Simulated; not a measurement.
One composition, many first guesses: C2H10OSi2, drawn as C[C@@H]([SiH3])[SiH2]O. Multiplicity 1 throughout.

Start A:

```xyz
15

C      0.5386    -1.1899    -0.9235
C      0.4049     0.1463    -0.1970
Si    -0.6117     1.3526    -1.2095
Si    -0.3971    -0.0818     1.4838
O      0.5175    -1.1841     2.4308
H      1.0392    -1.0426    -1.9042
H     -0.4671    -1.6224    -1.1125
H      1.1314    -1.9119    -0.3215
H      1.4150     0.5812    -0.0452
H      0.0125     1.5352    -2.5283
H     -0.6779     2.6465    -0.5137
H     -1.9714     0.8205    -1.3826
H     -0.4698     1.2165     2.1709
H     -1.7585    -0.6076     1.3047
H      1.2945    -0.6585     2.7477
```
Charge 0, spin multiplicity 1.

The numbers are results of B3LYP (VWN5)/def2-TZVP, restricted, not measurements.

|  | start | first stationary point | final structure | point group; torsions Si3-C2-Si4-O5, H6-C1-C2-Si3, Si4-C2-Si3-H10 (°) | ΔE (kcal/mol) |
|---|---|---|---|---|---|
| A | torsions set: Si3-C2-Si4-O5 = 180 deg, H6-C1-C2-Si3 = 60 deg, Si4-C2-Si3-H10 = 180 deg | minimum | same bonds | C1; -178, 57, 178 | 0.2 |
| B | flat 2D drawing with 0.05 A of noise | minimum | same bonds | C1; -177, -65, 54 | 0.2 |
| C | torsions set: Si3-C2-Si4-O5 = 120 deg, H6-C1-C2-Si3 = 120 deg, Si4-C2-Si3-H10 = 60 deg | minimum | same bonds | C1; -178, 177, 58 | 0.2 |
| D | torsions set: Si3-C2-Si4-O5 = -60 deg, H6-C1-C2-Si3 = 0 deg, Si4-C2-Si3-H10 = 120 deg | minimum | same bonds | C1; -62, 56, 171 | 0.0 |
| E | force-field geometry of the drawing | minimum | same bonds | C1; 58, 176, 51 | 0.4 |
| F | torsions set: Si3-C2-Si4-O5 = 120 deg, H6-C1-C2-Si3 = 0 deg, Si4-C2-Si3-H10 = -60 deg | minimum | same bonds | C1; -178, 57, -63 | 0.2 |
| G | torsions set: Si3-C2-Si4-O5 = -120 deg, H6-C1-C2-Si3 = -120 deg, Si4-C2-Si3-H10 = 60 deg | minimum | same bonds | C1; -52, -62, 65 | 0.0 |

ΔE is the electronic energy of the final structure above the lowest one found. Bonds are judged by distance (1.2 times the sum of covalent radii, 1.32 for bridging hydrogen, 1.5 where pieces are held stiffly; atoms across a flat four-ring of two O, N, S or halogen bridges, and doubly bridged s-block atoms, are not joined). These are local relaxations, not a global search.
